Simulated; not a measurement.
Question: These are the eigenvalues of the occupied orbitals of an atom or ion with whole-number occupations (eV). Calculated with a radial shooting solver on a logarithmic mesh with Libxc functionals: non-relativistic Kohn-Sham, LB94 model potential, spin-polarised, spherical densities, point nucleus.

| orbital | eigenvalue |
|---|---|
| 1s down | -105929.1 |
| 1s up | -105929.1 |
| 2s up | -18998.95 |
| 2s down | -18998.78 |
| 2p up | -18425.05 |
| 2p down | -18424.96 |
| 3s up | -5296.534 |
| 3s down | -5296.476 |
| 3p up | -5012.558 |
| 3p down | -5012.462 |
| 3d up | -4481.035 |
| 3d down | -4480.825 |
| 4s up | -1805.244 |
| 4s down | -1805.148 |
| 4p up | -1672.436 |
| 4p down | -1672.332 |
| 4d up | -1424.573 |
| 4d down | -1424.460 |
| 4f up | -1081.063 |
| 4f down | -1080.979 |
| 5s up | -824.5261 |
| 5s down | -824.2015 |
| 5p up | -768.2624 |
| 5p down | -767.8800 |
| 5d up | -666.8287 |

Which element is it, and in what charge state? The configuration may be excited. Open shells, if any, are filled with parallel spins first.

Answer: Z = 94, plutonium, charge +25: Pu25+ in [Xe] 4f14 5d1. The list shows which subshells hold electrons but not how many an open one holds; the 1s level, -3892.8 hartree, gives Z - s = 88.2 by -(Z - s)^2/2, which with screening narrows Z to a few neighbours, and the depths of the outer levels then fix element, charge and occupations together.

The run behind this took 0.44 s of wall time on one thread (processor not recorded).
